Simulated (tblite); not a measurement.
C6H5F2O2 (doublet state).
SMILES with atom numbers: `[CH2:1][c:2]1[cH:3][cH:4][c:5]([O:6][CH:7]([F:8])[F:9])[o:10]1` (hydrogens: H11, H12 on C1; H13 on C3; H14 on C4; H15 on C7)

A start from a force field or distance geometry was refined with GFN2-xTB geometry optimisation, gas phase in tblite 0.8.0. Values at the start:

```tsv
coordinate	start
C1–C2	1.397 Å
C1–H11	1.081 Å
C1–H12	1.095 Å
C2–C3	1.392 Å
C2–O10	1.373 Å
C3–C4	1.404 Å
C3–H13	1.091 Å
C4–C5	1.367 Å
C4–H14	1.088 Å
C5–O6	1.325 Å
C5–O10	1.360 Å
O6–C7	1.420 Å
C7–F8	1.363 Å
C7–F9	1.360 Å
C7–H15	1.099 Å
C1–C2–C3	130.1°
C1–C2–O10	122.7°
C2–O10–C5	108.6°
C4–C5–O6	132.0°
C4–C5–O10	109.9°
C5–O6–C7	115.9°
O6–C5–O10	118.0°
O6–C7–F9	108.7°
C4–C5–O6–C7	-176°
C5–O6–C7–F8	-172°
```

**Question.** How do these coordinates change at the GFN2-xTB level?

**Answer.** 
| coordinate | GFN2-xTB (Å or °) | change |
| --- | --- | --- |
| O6–C7 | 1.361 | -0.059 |
| C1–C2 | 1.360 | -0.037 |
| C5–O6 | 1.359 | +0.034 |
| C7–F8 | 1.337 | -0.026 |
| C1–H12 | 1.071 | -0.024 |
| C3–H13 | 1.069 | -0.022 |
| C2–C3 | 1.412 | +0.020 |
| C4–H14 | 1.069 | -0.019 |
| C5–O10 | 1.344 | -0.016 |
| C2–O10 | 1.387 | +0.014 |
| C1–H11 | 1.072 | -0.009 |
| C7–F9 | 1.352 | -0.008 |
| C3–C4 | 1.397 | -0.007 |
| C7–H15 | 1.104 | +0.005 |
| C4–C5 | 1.372 | +0.005 |
| C4–C5–O6 | 127.9 | -4.1 |
| O6–C7–F9 | 111.1 | +2.4 |
| C1–C2–O10 | 120.3 | -2.4 |
| C4–C5–O10 | 112.3 | +2.4 |
| C2–O10–C5 | 106.6 | -2.0 |
| O6–C5–O10 | 119.8 | +1.8 |
| C1–C2–C3 | 131.6 | +1.5 |
| C5–O6–C7 | 117.1 | +1.2 |
| C5–O6–C7–F8 | -161 | +11 |
| C4–C5–O6–C7 | 180 | -4 |

The energy falls by 19.4 kJ/mol over 56 L-BFGS steps, the largest force on an atom goes from 2.22 to 0.009 eV/Å, and the atoms move by 0.093 Å rms after alignment. The bond that changes most is O6–C7 (ends: oxygen bonded to 2 C; carbon bonded to 2 F, O and H), which shortens by 0.059 Å. Bonds longer at the end by more than 0.005 Å: 5 of 15; shorter: 10. Among the dihedrals that turn most is C5–O6–C7–H15, from -51° to -39°. Rotational constants go from 3164, 799.8, 684.8 to 3215, 783.2, 676.9 MHz.

The run took 0.36 s of wall time on one thread, Arm Neoverse V1 (aarch64), shared host.

Its GFN2-xTB frequencies are all real (lowest 35 cm⁻¹). 2 starts were optimised and ended at 0.00 and 0.24 kcal/mol (GFN2-xTB); the lowest of these is shown.

One conformer stands for the species.

These are computed values.
